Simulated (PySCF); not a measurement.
# Ionisation energy of U⁷⁵⁺ by level of theory

U⁷⁵⁺ [Ne] 3s2 3p5 (2P) → U⁷⁶⁺ [Ne] 3s2 3p4 (3P), as a difference of total energies. All numbers are calculated (PySCF 2.14, scalar relativity by spin-free X2C-1e, in an even-tempered Gaussian basis (17 s from 25 bohr⁻², ratio 2.5; 13 p from 33 bohr⁻², ratio 2.5; 4 d from 130 bohr⁻², ratio 2.7; 4 f from 200 bohr⁻², ratio 2.7)). Correlated levels: outer shells: 1s2 frozen; virtual orbitals above 40 to 60 times the deepest correlated orbital energy dropped. The calculations carry no spin-orbit coupling.

| method | ionisation energy (eV) |
| --- | --- |
| UHF | 10177.0 |
| LDA | 10178.2 |
| PBE | 10179.9 |
| PBE0 | 10179.7 |
| r2SCAN | 10180.8 |
| M06-L | 10179.1 |
| r2SCAN0 | 10180.3 |
| MP2 (outer shells) | 10178.4 |
| SCS-MP2 (outer shells) | 10178.3 |

Spin-orbit coupling is strong in these open shells (close to jj coupling). The scalar numbers leave it out and a first-order estimate fails, so it can dominate the gap to the real levels.

Breit and QED terms and the two-electron picture change are absent.

For comparison: 9870 ± 100 eV (theoretical estimate listed by NIST; NIST Atomic Spectra Database, ionization energies).
